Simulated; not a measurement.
`F[SiH]([SiH3])P` + `O[SiH3]` → `F[SiH]([SiH3])O[SiH3]` + PH₃ at 298.15 K and 1 bar (cleavage of the Si–P bond).

Isolated molecules relaxed with PBE0-D4/def2-TZVP; ΔE leaves out vibrations. CCSD(T)/CBS is the MP2 limit (def2-TZVPP, def2-QZVPP) plus CCSD(T) − MP2 in def2-TZVPP, frozen cores. This one scheme is used for every species. Each species was taken in one conformer, which may not be the lowest.

| species | CCSD(T)/CBS energy (Eh) | H − E (kJ/mol) | S (J/(mol·K)) |
| --- | --- | --- | --- |
| `F[SiH]([SiH3])P` | -1022.55000 | 165.6 | 364.4 |
| `O[SiH3]` | -366.69042 | 113.5 | 257.8 |
| `F[SiH]([SiH3])O[SiH3]` | -1046.55730 | 202.3 | 411.5 |
| PH₃ | -342.72256 | 73.1 | 210.2 |

H − E and S are ideal-gas, rigid-rotor, harmonic terms from PBE0-D4/def2-TZVP, for one conformer and one mirror image of each species. 1 Eh = 2625.50 kJ/mol, R = 8.31446 J/(mol·K).

Question: By hand: ΔE, ΔH, ΔS and ΔG.

Answer: ΔE = (-1046.55730) + (-342.72256) − (-1022.55000) − (-366.69042) = -0.03944 Eh = -103.5 kJ/mol. Δ(H − E) = 202.3 + 73.1 − 165.6 − 113.5 = -3.7, so ΔH = -107.2 kJ/mol. ΔS = 411.5 + 210.2 − 364.4 − 257.8 = -0.5 J/(mol·K). ΔG = -107.2 − 298.15 × (-0.5)/1000 = -107.1 kJ/mol.

Question: By hand: the equilibrium constant, and the temperature at which ΔG would vanish if ΔH and ΔS stayed fixed.

Answer: log₁₀ K = −ΔG/(RT ln 10) = 18.8. ΔG = 0 at ΔH/ΔS = 214400 K, far beyond where these terms or the molecules hold.

The number of gas molecules stays the same, so ΔS is small and ΔH decides. A doubt of 5 kJ/mol in ΔE shifts log₁₀ K by 0.9 here. Other conformers and mirror images would add mixing entropy, several J/(mol·K) or more a flexible species. Modes under 60 cm⁻¹, often nearly free rotors, make the harmonic entropy too high. These are equilibria of isolated gas molecules and say nothing of rates. Largest T1 diagnostic: 0.014 (customary marks: 0.02 for closed shells, 0.045 for open ones).

Wall times of runs on species here (4 to 12 atoms): PBE0-D4/def2-TZVPP single point (4 runs), 0.65 to 4.5 s each on 2 to 4 threads; CCSD(T)/def2-QZVPP single point, 10 s on 2 threads; PBE0-D4/def2-TZVP relaxation (4 runs), 2.5 to 78 s each on 2 to 4 threads; MP2/def2-QZVPP single point (3 runs), 4.3 to 30 s each on 2 to 4 threads; PBE0-D4/def2-TZVP vibrational analysis (4 runs), 8.5 s to 3.5 min each on 2 to 4 threads; CCSD(T)/def2-TZVPP single point (4 runs), 1 s to 7.1 min each on 2 to 4 threads. They ran on Arm Neoverse V1 or Arm Neoverse V2 (where recorded). Some hosts were shared, and the program was a development build.
